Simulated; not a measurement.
The gradient vanishes at this geometry of WF5(OH).

```xyz
8

W     -0.1319     0.2759    -0.0586
F     -0.9196     1.9158    -0.4196
F      1.2748     1.2014     0.7286
F      0.7151     0.3987    -1.7088
F     -1.0366     0.2759     1.5651
F     -1.5970    -0.5279    -0.8727
O      0.6450    -1.3444     0.2954
H      1.0500    -2.1954     0.4706
```
Charge 0, spin multiplicity 1.

Question: A frequency calculation with B3LYP (VWN5)/def2-TZVP with def2 ECPs, unrestricted follows. What does it show?

Answer: Saddle of order 2, 98i, 97i cm⁻¹. Harmonic wavenumbers (cm⁻¹): 98i, 97i, 167, 177, 177, 270, 300, 309, 309, 345, 345, 644 (the lowest ones). The lowest imaginary mode moves mainly H8. Stepping along it and relaxing lowers the energy by 0.46 kJ/mol: the bonds are kept, in a shape that is octahedral, trans F/F, F/F, F/O (that point against this one: sorted bond angles differing by up to 30°), and the point group is then Cs (minimum). At this point <S²> = 0.00. Spin–orbit coupling is left out, which matters for heavy atoms.
